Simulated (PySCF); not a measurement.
**SMILES CN1C(C=C)=C(C)N=N1, C$_{6}$H$_{9}$N$_{3}$**

Geometry:
```csv
atom,x (Å),y (Å),z (Å)
C1,-1.367,1.931,0.190
C2,-0.177,1.360,0.344
C3,0.138,-0.009,0.036
C4,-0.581,-1.070,-0.520
C5,-1.979,-1.147,-1.010
N6,0.237,-2.136,-0.575
N7,1.388,-1.823,-0.105
N8,1.368,-0.553,0.271
C9,2.533,0.058,0.836
H10,-2.220,1.398,-0.188
H11,-1.522,2.965,0.445
H12,0.647,1.945,0.735
H13,-2.684,-0.970,-0.199
H14,-2.150,-2.141,-1.416
H15,-2.152,-0.407,-1.791
H16,3.311,-0.703,0.869
H17,2.331,0.415,1.847
H18,2.871,0.893,0.218
```

Method: PySCF 2.14.0, GIAO PBE/pcSseg-1 magnetisability, rotational g tensor and spin-rotation constants, non-relativistic, gas phase. Geometry: GFN2-xTB.

Give the nuclear spin-rotation constants along the inertial axes (H = +C I·J) beside the isotropic shieldings.

Rotational constants 2.2285, 1.7824, 1.0029 GHz. A star marks the isotopologue with that one atom substituted, in its own axes.
```tsv
atom	isotope	Caa (kHz)	Cbb (kHz)	Ccc (kHz)	mean (kHz)	σ (ppm)
N6	14N	0.618	0.401	0.072	0.363	-108.2
N7	14N	0.440	0.522	0.099	0.354	-120.8
N8	14N	0.362	0.286	0.091	0.246	11.2
H10	1H	-0.079	0.051	-0.115	-0.048	25.9
H11	1H	-0.123	0.082	-0.115	-0.052	26.0
H12	1H	-0.126	0.114	-0.111	-0.041	24.7
H13	1H	-0.139	-0.177	-0.018	-0.112	29.3
H14	1H	-0.225	0.077	-0.108	-0.085	28.5
H15	1H	-0.134	-0.172	-0.024	-0.110	29.3
H16	1H	0.107	-0.162	-0.106	-0.054	27.0
H17	1H	-0.222	-0.098	-0.010	-0.110	27.9
H18	1H	-0.224	-0.104	-0.006	-0.111	27.9
C1	13C*	0.741	0.775	0.129	0.548	63.9
C2	13C*	0.720	0.865	0.135	0.573	55.1
C3	13C*	0.939	0.697	0.168	0.601	47.8
C4	13C*	0.975	0.686	0.203	0.621	37.7
C5	13C*	0.317	0.270	0.144	0.244	165.6
C9	13C*	0.382	0.287	0.183	0.284	147.5
```
For the geometry as given, no vibrational averaging.

Time and hardware: the PySCF run behind this (18 atoms in its input) took 73 s on one thread of Intel Xeon 6975P-C, with a peak memory of 0.69 GiB. The host was shared, so the time is rough.
